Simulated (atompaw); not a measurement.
How hard is this Es (Z = 99) PAW (atompaw) potential?

einsteinium (Es), PAW, made with atompaw 4.2.0.5 (PBE, scalar-relativistic). Core [Xe] 4f14 5d10 6s2, reference 5f11 6p6 6d0 7s1.5 7p0 (charge +0.5). Waves: 7s (bound): rc 3.00 bohr; 7s channel at 3.45 Ry: rc 3.00 bohr; 6p (bound): rc 2.45 bohr; 7p (bound, empty): rc 2.70 bohr; 6d (bound, empty): rc 3.00 bohr; 6d channel at 0.4 Ry: rc 3.00 bohr; 5f (bound): rc 0.85 bohr; 5f channel at 4.2 Ry: rc 0.85 bohr. Local part: troulliermartins scheme with l = 4 at 0 Ry, radius 2.65 bohr. Core correction: smooth core density matched at 1.24 bohr. Augmentation charge: besselshape compensation charge, radius 2.30 bohr; PAW radius 3.00 bohr; waves and projectors: custom rrkj vanderbiltortho.

The pseudo-atom Hamiltonian at the reference potential is diagonalised in spherical Bessel functions j_l(qr) that vanish at 20 bohr, with q² up to the cutoff. All-electron valence levels (Ry): 7s -0.4878, 6p -2.0402, 7p -0.2113, 6d -0.2438, 5f -0.5691.

Task: How do the lowest levels (Ry) of each channel move with the cutoff, and are there ghosts?

Result:

| cutoff (Ry) | s #1 | s #2 | s #3 | p #1 | p #2 | p #3 | d #1 | d #2 | f #1 | f #2 | Σ f·Δε (mRy) |
| --- | --- | --- | --- | --- | --- | --- | --- | --- | --- | --- | --- |
| 8 | -2.5382 | -0.4878 | -0.0978 | -2.0201 | -0.1902 | -0.0223 | -0.2401 | -0.0283 | 0.0196 | 0.1178 | 6595.0 |
| 25 | -2.6026 | -0.4878 | -0.0978 | -2.0402 | -0.2112 | -0.0297 | -0.2438 | -0.0289 | 0.0194 | 0.1168 | 6472.3 |
| 50 | -2.6036 | -0.4878 | -0.0978 | -2.0402 | -0.2113 | -0.0298 | -0.2438 | -0.0289 | -0.3904 | 0.0200 | 1964.3 |
| 100 | -2.6036 | -0.4878 | -0.0978 | -2.0402 | -0.2113 | -0.0298 | -0.2438 | -0.0289 | -0.4776 | 0.0200 | 1004.6 |
| 180 | -2.6036 | -0.4878 | -0.0978 | -2.0402 | -0.2113 | -0.0298 | -0.2438 | -0.0289 | -0.5663 | 0.0200 | 29.5 |
| 400 | -2.6036 | -0.4878 | -0.0978 | -2.0402 | -0.2113 | -0.0298 | -0.2438 | -0.0289 | -0.5689 | 0.0200 | 0.0 |

Result: ghost state, extra bound levels that the all-electron valence spectrum of the same l lacks: s at -35.4 eV (a true bound ghost makes a file unfit for plane-wave use); 10 mRy is reached at 260 Ry and 1 mRy at over 300 Ry.

The atompaw run behind this took 11 s of wall time on one thread (processor not recorded).
